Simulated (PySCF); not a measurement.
PySCF input for Si(H)2(OMe)(PH2) (CH7OPSi), SMILES CO[SiH2]P, PBE/def2-TZVP. Geometry: B3LYP-D3(BJ)/def2-SVP. The values are those of a single conformer.

```python
import numpy as np
from pyscf import gto, scf, dft, lo
from pyscf.data import radii
from pyscf.prop.polarizability import rks as pol

mol = gto.M(
    atom='''
    Si    0.19319391    0.88478424   -0.19868640
    P     1.49880157   -0.84021754    0.52463443
    O    -1.27027814    0.29950864   -0.73810001
    C    -2.17831321   -0.43061165    0.05561676
    H     0.77253284    1.63655876   -1.34132067
    H     0.01225029    1.79622577    0.97481934
    H     2.59006067    0.03325575    0.82885383
    H     1.98682075   -1.15986216   -0.77970087
    H    -2.55450963    0.16823005    0.90658319
    H    -3.03864922   -0.71765713   -0.56844530
    H    -1.72313956   -1.35286631    0.46240315
    ''',
    basis='def2-TZVP',
    charge=0,
    spin=0,
    max_memory=1600,
    verbose=4,
)
mf = dft.RKS(mol, xc='pbe').density_fit(auxbasis='def2-universal-jkfit')
mf.grids.level = 3
mf.conv_tol = 1e-10
mf.max_cycle = 100
mf.kernel()
mf.analyze()

# [left out here: the lines that compute and print the populations, bond orders and multipoles]
```

Program output:

```
PySCF version 2.14.0

[INPUT] verbose = 4
[INPUT] num. atoms = 11
[INPUT] num. electrons = 50
[INPUT] charge = 0
[INPUT] spin (= nelec alpha-beta = 2S) = 0
[INPUT] symmetry False subgroup None
[INPUT] Mole.unit = angstrom
[INPUT] Symbol           X                Y                Z      unit          X                Y                Z       unit  Magmom
[INPUT]  1 Si     0.193193910000   0.884784240000  -0.198686400000 AA    0.365083578834   1.671999892931  -0.375462880676 Bohr   0.0
[INPUT]  2 P      1.498801570000  -0.840217540000   0.524634430000 AA    2.832324482368  -1.587781035656   0.991415388217 Bohr   0.0
[INPUT]  3 O     -1.270278140000   0.299508640000  -0.738100010000 AA   -2.400477786622   0.565989301541  -1.394806871439 Bohr   0.0
[INPUT]  4 C     -2.178313210000  -0.430611650000   0.055616760000 AA   -4.116415380422  -0.813738084547   0.105100444336 Bohr   0.0
[INPUT]  5 H      0.772532840000   1.636558760000  -1.341320670000 AA    1.459875489832   3.092647843158  -2.534728711518 Bohr   0.0
[INPUT]  6 H      0.012250290000   1.796225770000   0.974819340000 AA    0.023149693046   3.394374763186   1.842141573529 Bohr   0.0
[INPUT]  7 H      2.590060670000   0.033255750000   0.828853830000 AA    4.894505312307   0.062844259567   1.566306735997 Bohr   0.0
[INPUT]  8 H      1.986820750000  -1.159862160000  -0.779700870000 AA    3.754547076103  -2.191821824646  -1.473421103385 Bohr   0.0
[INPUT]  9 H     -2.554509630000   0.168230050000   0.906583190000 AA   -4.827323583264   0.317908720422   1.713193938235 Bohr   0.0
[INPUT] 10 H     -3.038649220000  -0.717657130000  -0.568445300000 AA   -5.742214814423  -1.356175427041  -1.074205933796 Bohr   0.0
[INPUT] 11 H     -1.723139560000  -1.352866310000   0.462403150000 AA   -3.256261842804  -2.556546809051   0.873815312636 Bohr   0.0

nuclear repulsion = 222.273948493688
number of shells = 76
number of NR pGTOs = 274
number of NR cGTOs = 178
basis = def2-TZVP
ecp = {}


[settings echo left out]
init E= -748.037574819144
  HOMO = -0.277757166280175  LUMO = -0.0660400442084565  gap/eV = 5.76112
cycle= 1 E= -747.91656593021  delta_E= 0.121  |g|= 0.772  |ddm|= 2.33
  HOMO = -0.0842159034567286  LUMO = -0.0105535357720303  gap/eV = 2.00446
cycle= 2 E= -747.237733766196  delta_E= 0.679  |g|= 1.96  |ddm|= 2.28
  HOMO = -0.213181730891918  LUMO = -0.0203600399026502  gap/eV = 5.24695
cycle= 3 E= -748.019117799436  delta_E= -0.781  |g|= 0.16  |ddm|= 1.97
  HOMO = -0.234232410600947  LUMO = -0.0325383699754947  gap/eV = 5.48837
cycle= 4 E= -748.024414029629  delta_E= -0.0053  |g|= 0.0852  |ddm|= 0.234
  HOMO = -0.227814481604511  LUMO = -0.0290948117611125  gap/eV = 5.40744
cycle= 5 E= -748.026232577887  delta_E= -0.00182  |g|= 0.0237  |ddm|= 0.0967
  HOMO = -0.228015002276659  LUMO = -0.0282228545366103  gap/eV = 5.43662
cycle= 6 E= -748.026377776636  delta_E= -0.000145  |g|= 0.00679  |ddm|= 0.0245
  HOMO = -0.228207226639704  LUMO = -0.0285191268011437  gap/eV = 5.43379
cycle= 7 E= -748.026390633711  delta_E= -1.29e-05  |g|= 0.00138  |ddm|= 0.00645
  HOMO = -0.228140952399745  LUMO = -0.0284303253664073  gap/eV = 5.43440
cycle= 8 E= -748.026391133603  delta_E= -5e-07  |g|= 0.000439  |ddm|= 0.00161
  HOMO = -0.228162327797359  LUMO = -0.0284509663298443  gap/eV = 5.43442
cycle= 9 E= -748.026391198193  delta_E= -6.46e-08  |g|= 0.0001  |ddm|= 0.000534
  HOMO = -0.22817163457074  LUMO = -0.0284547283250208  gap/eV = 5.43457
cycle= 10 E= -748.026391201973  delta_E= -3.78e-09  |g|= 2.61e-05  |ddm|= 0.000142
  HOMO = -0.228169314843655  LUMO = -0.0284539609370126  gap/eV = 5.43453
cycle= 11 E= -748.026391202198  delta_E= -2.24e-10  |g|= 9.24e-06  |ddm|= 3.58e-05
  HOMO = -0.228169123260357  LUMO = -0.0284535847253701  gap/eV = 5.43454
cycle= 12 E= -748.02639120222  delta_E= -2.21e-11  |g|= 1.52e-06  |ddm|= 8.89e-06
  HOMO = -0.228168941218974  LUMO = -0.02845356893564  gap/eV = 5.43453
Extra cycle  E= -748.02639120222  delta_E= -4.55e-13  |g|= 2.61e-06  |ddm|= 2.98e-06
converged SCF energy = -748.02639120222
**** SCF Summaries ****
Total Energy =                        -748.026391202220339
Nuclear Repulsion Energy =             222.273948493687669
One-electron Energy =                -1475.186077220979314
Two-electron Energy =                  504.885737525071363
Two-electron Coulomb Energy =          565.225129483196383
DFT Exchange-Correlation Energy =      -60.339391958124992
HOMO-LUMO gap [eV] =                     5.434532089329806
**** MO energy ****
MO #1   energy= -76.2905516190064  occ= 2
MO #2   energy= -65.4239211341943  occ= 2
MO #3   energy= -18.7578447878611  occ= 2
MO #4   energy= -9.93372908714651  occ= 2
MO #5   energy= -6.29584473191258  occ= 2
MO #6   energy= -5.06791813250469  occ= 2
MO #7   energy= -4.51260730387188  occ= 2
MO #8   energy= -4.51123741849349  occ= 2
MO #9   energy= -4.50816917874315  occ= 2
MO #10  energy= -3.4791207201821   occ= 2
MO #11  energy= -3.47777902151503  occ= 2
MO #12  energy= -3.47687024031039  occ= 2
[...]
pop of  0 Si 3s           1.05796
pop of  0 Si 4s           0.00459
pop of  0 Si 5s           0.00036
pop of  0 Si 2px          1.99979
pop of  0 Si 2py          1.99979
pop of  0 Si 2pz          1.99979
pop of  0 Si 3px          0.55891
pop of  0 Si 3py          0.76151
pop of  0 Si 3pz          0.82913
pop of  0 Si 4px          0.00862
pop of  0 Si 4py          0.00948
pop of  0 Si 4pz          0.01005
pop of  0 Si 5px          0.00144
pop of  0 Si 5py          0.00056
pop of  0 Si 5pz          0.00085
pop of  0 Si 6px          0.00016
pop of  0 Si 6py          0.00008
pop of  0 Si 6pz          0.00009
pop of  0 Si 3dxy         0.01272
pop of  0 Si 3dyz         0.01103
pop of  0 Si 3dz^2        0.00642
pop of  0 Si 3dxz         0.00872
pop of  0 Si 3dx2-y2      0.01069
pop of  0 Si 4dxy         0.00186
pop of  0 Si 4dyz         0.00308
pop of  0 Si 4dz^2        0.00101
pop of  0 Si 4dxz         0.00183
pop of  0 Si 4dx2-y2      0.00163
pop of  0 Si 4f-3         0.00042
pop of  0 Si 4f-2         0.00076
pop of  0 Si 4f-1         0.00086
pop of  0 Si 4f+0         0.00019
pop of  0 Si 4f+1         0.00017
pop of  0 Si 4f+2         0.00047
pop of  0 Si 4f+3         0.00052
pop of  1 P 1s            1.99997
pop of  1 P 2s            1.99817
pop of  1 P 3s            1.62302
pop of  1 P 4s            0.00320
pop of  1 P 5s            0.00028
pop of  1 P 2px           1.99976
pop of  1 P 2py           1.99977
pop of  1 P 2pz           1.99977
pop of  1 P 3px           1.09018
pop of  1 P 3py           1.26467
pop of  1 P 3pz           1.16581
pop of  1 P 4px           0.00566
pop of  1 P 4py           0.00426
pop of  1 P 4pz           0.00568
pop of  1 P 5px           0.00032
pop of  1 P 5py           0.00078
pop of  1 P 5pz           0.00050
pop of  1 P 6px           0.00012
pop of  1 P 6py           0.00022
pop of  1 P 6pz           0.00018
pop of  1 P 3dxy          0.00997
pop of  1 P 3dyz          0.00493
pop of  1 P 3dz^2         0.00866
pop of  1 P 3dxz          0.00352
pop of  1 P 3dx2-y2       0.00325
pop of  1 P 4dxy          0.00078
pop of  1 P 4dyz          0.00060
pop of  1 P 4dz^2         0.00055
pop of  1 P 4dxz          0.00076
pop of  1 P 4dx2-y2       0.00046
pop of  1 P 4f-3          0.00027
pop of  1 P 4f-2          0.00058
pop of  1 P 4f-1          0.00038
pop of  1 P 4f+0          0.00011
pop of  1 P 4f+1          0.00012
pop of  1 P 4f+2          0.00009
pop of  1 P 4f+3          0.00012
pop of  2 O 1s            1.99993
pop of  2 O 2s            1.61624
pop of  2 O 3s            0.00279
pop of  2 O 4s            0.00083
pop of  2 O 5s            0.00008
pop of  2 O 2px           1.51472
pop of  2 O 2py           1.70710
pop of  2 O 2pz           1.70584
pop of  2 O 3px           0.00392
pop of  2 O 3py           0.00564
pop of  2 O 3pz           0.00464
pop of  2 O 4px           0.00079
pop of  2 O 4py           0.00033
pop of  2 O 4pz           0.00041
pop of  2 O 3dxy          0.00148
pop of  2 O 3dyz          0.00203
pop of  2 O 3dz^2         0.00183
pop of  2 O 3dxz          0.00284
pop of  2 O 3dx2-y2       0.00116
pop of  2 O 4dxy          0.00023
pop of  2 O 4dyz          0.00016
pop of  2 O 4dz^2         0.00016
pop of  2 O 4dxz          0.00031
pop of  2 O 4dx2-y2       0.00026
pop of  2 O 4f-3          0.00029
pop of  2 O 4f-2          0.00024
pop of  2 O 4f-1          0.00003
pop of  2 O 4f+0          0.00008
pop of  2 O 4f+1          0.00006
pop of  2 O 4f+2          0.00008
pop of  2 O 4f+3          0.00026
pop of  3 C 1s            1.99985
pop of  3 C 2s            1.02097
pop of  3 C 3s            0.00328
pop of  3 C 4s            0.00115
pop of  3 C 5s            0.00008
pop of  3 C 2px           0.99928
pop of  3 C 2py           1.04843
pop of  3 C 2pz           1.03570
pop of  3 C 3px           0.00337
pop of  3 C 3py           0.00385
pop of  3 C 3pz           0.00505
pop of  3 C 4px           0.00059
pop of  3 C 4py           0.00042
pop of  3 C 4pz           0.00029
pop of  3 C 3dxy          0.00199
pop of  3 C 3dyz          0.00180
pop of  3 C 3dz^2         0.00162
pop of  3 C 3dxz          0.00183
pop of  3 C 3dx2-y2       0.00238
pop of  3 C 4dxy          0.00009
pop of  3 C 4dyz          0.00017
pop of  3 C 4dz^2         0.00011
pop of  3 C 4dxz          0.00021
pop of  3 C 4dx2-y2       0.00011
pop of  3 C 4f-3          0.00010
pop of  3 C 4f-2          0.00100
pop of  3 C 4f-1          0.00019
pop of  3 C 4f+0          0.00006
pop of  3 C 4f+1          0.00015
pop of  3 C 4f+2          0.00047
pop of  3 C 4f+3          0.00016
pop of  4 H 1s            1.07635
pop of  4 H 2s            0.00381
pop of  4 H 3s            0.00086
pop of  4 H 2px           0.00070
pop of  4 H 2py           0.00087
pop of  4 H 2pz           0.00241
pop of  5 H 1s            1.09971
pop of  5 H 2s            0.00370
pop of  5 H 3s            0.00133
pop of  5 H 2px           0.00035
pop of  5 H 2py           0.00134
pop of  5 H 2pz           0.00232
pop of  6 H 1s            0.95570
pop of  6 H 2s            0.00469
pop of  6 H 3s            0.00106
pop of  6 H 2px           0.00214
pop of  6 H 2py           0.00156
pop of  6 H 2pz           0.00038
pop of  7 H 1s            0.95787
pop of  7 H 2s            0.00492
pop of  7 H 3s            0.00108
pop of  7 H 2px           0.00061
pop of  7 H 2py           0.00048
pop of  7 H 2pz           0.00288
pop of  8 H 1s            0.88695
pop of  8 H 2s            0.00422
pop of  8 H 3s            0.00266
pop of  8 H 2px           0.00019
pop of  8 H 2py           0.00039
pop of  8 H 2pz           0.00044
pop of  9 H 1s            0.86485
pop of  9 H 2s            0.00473
pop of  9 H 3s            0.00272
pop of  9 H 2px           0.00041
pop of  9 H 2py           0.00011
pop of  9 H 2pz           0.00034
pop of  10 H 1s           0.88477
pop of  10 H 2s           0.00429
pop of  10 H 3s           0.00267
pop of  10 H 2px          0.00032
pop of  10 H 2py          0.00056
pop of  10 H 2pz          0.00018
 [note: PySCF takes these on meta-Lowdin orbitals]
 ** Mulliken atomic charges  **
charge of    0Si =      0.69491
charge of    1P =     -0.19744
charge of    2O =     -0.57477
charge of    3C =     -0.13476
charge of    4H =     -0.08500
charge of    5H =     -0.10875
charge of    6H =      0.03447
charge of    7H =      0.03216
charge of    8H =      0.10514
charge of    9H =      0.12683
charge of   10H =      0.10722
Dipole moment(X, Y, Z, Debye): -0.20415, -0.02056,  0.33918
Mulliken charges [ 0.2937 -0.2575 -0.3007 -0.2129 -0.0175 -0.0403  0.0848  0.0863  0.1149
  0.1301  0.1192] spin [0. 0. 0. 0. 0. 0. 0. 0. 0. 0. 0.]
lowdin charges [-0.0188  0.0372  0.0605 -0.3821 -0.0349 -0.0408  0.0303  0.0254  0.1059
  0.1125  0.1049] spin [0. 0. 0. 0. 0. 0. 0. 0. 0. 0. 0.]
meta_lowdin charges [ 0.6949 -0.1974 -0.5748 -0.1348 -0.085  -0.1088  0.0345  0.0322  0.1051
  0.1268  0.1072] spin [0. 0. 0. 0. 0. 0. 0. 0. 0. 0. 0.]
IAO charges [ 0.7938 -0.1534 -0.6096 -0.2167 -0.1149 -0.14    0.0105  0.008   0.132
  0.1568  0.1335] spin [0. 0. 0. 0. 0. 0. 0. 0. 0. 0. 0.]
bond order Si1-P2: Mayer 1.055, Wiberg (Lowdin) 1.361
bond order Si1-O3: Mayer 1.190, Wiberg (Lowdin) 1.587
bond order Si1-C4: Mayer 0.047, Wiberg (Lowdin) 0.208
bond order O3-C4: Mayer 0.979, Wiberg (Lowdin) 1.538
bond order Si1-H5: Mayer 0.923, Wiberg (Lowdin) 0.939
bond order Si1-H6: Mayer 0.911, Wiberg (Lowdin) 0.935
bond order P2-H7: Mayer 0.935, Wiberg (Lowdin) 0.967
bond order P2-H8: Mayer 0.941, Wiberg (Lowdin) 0.977
bond order C4-H9: Mayer 0.964, Wiberg (Lowdin) 0.936
bond order C4-H10: Mayer 0.964, Wiberg (Lowdin) 0.938
bond order C4-H11: Mayer 0.959, Wiberg (Lowdin) 0.935
dipole / D [-0.2042 -0.0206  0.3392] traceless quadrupole (Buckingham) / D A [[ 4.7078  3.174  -2.7217]
 [ 3.174  -1.9872  2.6334]
 [-2.7217  2.6334 -2.7206]]
ESP charges [ 0.3915 -0.2717 -0.2607 -0.1701 -0.0924 -0.0706  0.0808  0.093   0.0888
  0.1065  0.1048]
Isotropic polarizability 71.6724820424
Polarizability anisotropy 14.8542278307
 [note: both in bohr^3. This anisotropy is formed from the diagonal elements alone (xx 79.56, yy 72.91, zz 62.54) and depends on the axes; the rotation-invariant anisotropy also includes xy -5.39, xz 2.67, yz -3.79 and is larger]
```

The calculation finished and met its thresholds.

Cost: very roughly 50 core-seconds.
